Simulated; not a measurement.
Reaction (ligand exchange at a Ga–C bond): `C[C](=O)[GaH2]` + `[OH][AlH2]` → `[AlH2][O][GaH2]` + `CC=O`

Program: an electronic-structure code. Geometries: PBE0-D4/def2-TZVP. ΔE: electronic, gas phase. CCSD(T)/CBS is the MP2 limit (def2-TZVPP, def2-QZVPP) plus CCSD(T) − MP2 in def2-TZVPP, frozen cores. This one scheme is used for every species. Functionals use def2-TZVPP. B3LYP here is the variant with VWN-RPA as its local correlation; programs differ in this. HSE06 is defined as in plane-wave codes. For Ga outer-core shells are correlated without core-valence functions, which leaves a few kJ/mol of doubt a bond. Scalar relativity is left out up to krypton.

`C[C](=O)[GaH2]`:

Cartesian coordinates in Å:
```
C 0.298 1.149 -0.861
C 0.070 -0.242 -0.373
O 0.166 -1.214 -1.102
Ga -0.413 -1.094 1.365
H 1.098 1.610 -0.275
H 0.553 1.158 -1.923
H -0.603 1.744 -0.683
H 0.750 -1.664 2.243
H -1.918 -1.445 1.609
```

`[OH][AlH2]`:

Cartesian coordinates in Å:
```
O -0.545 -0.196 1.070
Al 0.022 0.060 -0.507
H 0.023 -0.204 1.839
H 1.568 0.303 -0.756
H -1.069 0.037 -1.645
```

`[AlH2][O][GaH2]`:

```xyz
7

Al   -1.340    0.504   -0.901
O    -0.015    0.003   -0.009
Ga    1.387   -0.522    0.933
H    -2.000    1.904   -0.563
H    -1.884   -0.440   -2.050
H     2.781   -0.108    0.366
H     1.071   -1.342    2.224
```

`CC=O`:

Cartesian coordinates in Å:
```
C 0.341 0.140 0.531
C -0.474 -0.175 -0.682
O -1.664 -0.047 -0.758
H 0.883 -0.757 0.847
H -0.290 0.504 1.340
H 1.099 0.888 0.276
H 0.106 -0.553 -1.553
```

CCSD(T)/CBS gives -99.4 kJ/mol.

Q: Another level gave -105.6 kJ/mol. Which?
A. PBE-QIDH/def2-TZVPP
B. B3LYP-D4/def2-TZVPP
C. HSE06-D4/def2-TZVPP
D. PBE-D4/def2-TZVPP

A: A. PBE-QIDH -105.6, PBE-D4 -85.7, B3LYP-D4 -100.7, HSE06-D4 -95.3 kJ/mol.

Largest T1 diagnostic among the species: 0.017.

From PBE to PBE0 (25 % exact exchange), in def2-TZVPP and without D4, ΔE moves by −9.6 kJ/mol. At CCSD(T), def2-SVP lies −21.0 kJ/mol from the extrapolated value and def2-TZVPP −5.9 kJ/mol.

CCSD(T)/CBS has its own doubt, a few kJ/mol and more with outer-core shells, so smaller differences from it don't rank the levels.

Wall-clock times of runs on species here (5 to 9 atoms): CCSD(T)/def2-SVP single point (4 runs), 0.51 to 8 s each on 2 to 4 threads; PBE0-D4/def2-TZVPP single point (4 runs), 0.7 to 3.8 s each on 2 to 4 threads; B3LYP-D4/def2-TZVPP single point (4 runs), 0.85 to 5.5 s each on 2 to 4 threads; MP2/def2-QZVPP single point (2 runs), 12 to 27 s each on 2 threads; CCSD(T)/def2-TZVPP single point (4 runs), 2.9 s to 2.5 min each on 2 to 4 threads; PBE0-D4/def2-TZVP vibrational analysis (4 runs), 21 s to 2.6 min each on 2 to 4 threads. They ran on Arm Neoverse V1 or Arm Neoverse V2 (where recorded). Some hosts were shared, and the program was a development build.
